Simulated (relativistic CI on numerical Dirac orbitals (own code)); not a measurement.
**Energy levels of Mc106+**

Calculated at this level of theory: Dirac-Coulomb-Breit CI, separate exchange-only KLI orbitals for each configuration, model QED, unscaled Slater integrals (own radial code, finite nucleus).

CI space (outside the closed core 1s2): 2s2.2p5, 2s.2p6, 2s2.2p4.3s, 2s2.2p4.3p, 2s2.2p4.3d, 2p6.3s, 2s.2p5.3s, 2p6.3p, 2s2.2p4.4s, 2p6.3d, 2s2.2p4.4p, 2s2.2p3.3s2, 2s.2p5.3p, 2s2.2p4.4d, 2s2.2p4.4f, 2s2.2p3.3s.3p, 2s.2p5.3d, 2s2.2p4.5s, 2s2.2p3.3s.3d, 2s2.2p4.5p, 2s2.2p3.3p2, 2s2.2p4.5d, 2s2.2p4.5f, 2s2.2p4.5g, 2s2.2p3.3p.3d, 2s2.2p3.3d2, 2s.2p4.3s2, 2s.2p5.4s, 2s.2p4.3s.3p, 2s.2p5.4p, 2s.2p5.4d, 2s.2p5.4f, 2s.2p4.3s.3d, 2s.2p4.3p2, 2s.2p4.3p.3d, 2s.2p5.5s. Levels of other configurations are missing.

The lowest level is 2s2.2p5 2P°_3/2, with 100 % of that term; Hund's rules for 2s2.2p5 give 2P° with J = 3/2, in agreement.

```
No.  Configuration  Term    J   E (Ry)    %  Lifetime (s)
  1        2s2.2p5   2P°  3/2     0.00  100              
  2        2s2.2p5   2P°  1/2   945.46  100      6.06e-14
  3         2s.2p6    2S  1/2  1009.94  100      3.76e-16
  4     2p4(3P).3s    4P  5/2  1411.35   67      2.41e-15
  5     2p4(3P).3s    2P  3/2  1413.05   56      4.04e-16
  6     2p4(1S).3s    2S  1/2  1421.19   66      8.07e-16
  7     2p4(3P).3p   2D°  5/2  1429.87   37      4.84e-14
  8     2p4(3P).3p   4P°  3/2  1430.19   30      8.34e-14
  9     2p4(1S).3p   2P°  1/2  1439.15   74      5.65e-14
 10     2p4(3P).3p   4D°  7/2  1701.37   67      4.68e-15
 11     2p4(3P).3p   2D°  5/2  1701.52   52      4.69e-15
 12     2p4(1D).3p   2P°  1/2  1701.71   52      4.71e-15
 13     2p4(3P).3p   2P°  3/2  1708.70   50      4.12e-15
 14     2p4(1S).3p   2P°  3/2  1712.60   72      4.65e-15
 15     2p4(3P).3d    2F  7/2  1719.64   39      6.49e-15
 16     2p4(1D).3d    2F  5/2  1720.13   30      8.22e-16
 17     2p4(3P).3d    4D  3/2  1720.42   31      2.63e-15
 18     2p4(3P).3d    4P  1/2  1720.86   54      3.40e-16
 19     2p4(1S).3d    2D  3/2  1729.43   70      1.60e-15
 20     2p4(3P).3d    4F  9/2  1768.58   67      3.50e-13
 21     2p4(1D).3d    2F  7/2  1768.73   50      1.33e-13
 22     2p4(3P).3d    2P  1/2  1770.71   66      2.18e-16
 23     2p4(3P).3d    2D  5/2  1773.50   53      8.70e-17
 24     2p4(3P).3d    2P  3/2  1773.61   47      8.07e-17
 25     2p4(1S).3d    2D  5/2  1779.58   70      1.86e-16
 26     2p4(3P).4s    4P  5/2  2189.86   67      1.09e-15
 27     2p4(3P).4s    2P  3/2  2190.41   56      6.14e-16
 28     2p4(3P).4p   2D°  5/2  2197.15   37      1.03e-15
 29     2p4(3P).4p   4P°  3/2  2197.29   30      1.03e-15
 30     2p4(1S).4s    2S  1/2  2199.34   66      8.31e-16
 31     2p4(1S).4p   2P°  1/2  2206.47   74      1.03e-15
 32     2p4(3P).4p   4D°  7/2  2307.87   67      4.69e-15
 33     2p4(3P).4p   2D°  5/2  2307.92   52      4.52e-15
 34     2p4(1D).4p   2P°  1/2  2307.99   52      4.35e-15
 35     2p4(3P).4p   2P°  3/2  2310.36   53      4.80e-15
 36     2p4(3P).4d    2F  7/2  2314.75   39      1.48e-15
 37     2p4(1D).4d    2F  5/2  2314.93   30      9.59e-16
 38     2p4(3P).4d    4D  3/2  2315.09   29      1.36e-15
 39     2p4(3P).4d    4P  1/2  2315.17   54      6.36e-16
 40     2p4(1S).4p   2P°  3/2  2317.66   69      4.64e-15
 41     2p4(1S).4d    2D  3/2  2324.20   72      1.19e-15
 42     2p4(3P).4d    4F  9/2  2335.90   67      1.10e-15
 43     2p4(1D).4d    2F  7/2  2335.96   50      1.10e-15
 44     2p4(3P).4d    2P  1/2  2336.68   66      4.08e-16
 45     2p4(3P).4d    2D  5/2  2337.72   54      1.96e-16
```

Energies count from the lowest computed level; ° marks odd parity; lifetimes are radiative, by E1, M1, E2, M2 decay to levels of this space only. Percentages are summed over parent terms; the parents shown are those of the largest component, closed shells are left out there.

The mean weight of the leading LS term, summed over parents, in these 45 levels is 57 %, and that of the leading jj configuration (from the same eigenvectors) 100 %, so jj coupling describes them better and the LS labels are nominal.

At this charge energies of transitions that change n are usually good to better than 1 %, and those within a shell (Δn = 0) to a few per cent.

LS names give the leading component of a level, which can be under half, so a name can repeat, a term be missing and a line seem to break the LS rules.

The run behind this needed 3.2 s of wall time on one thread (processor not recorded).
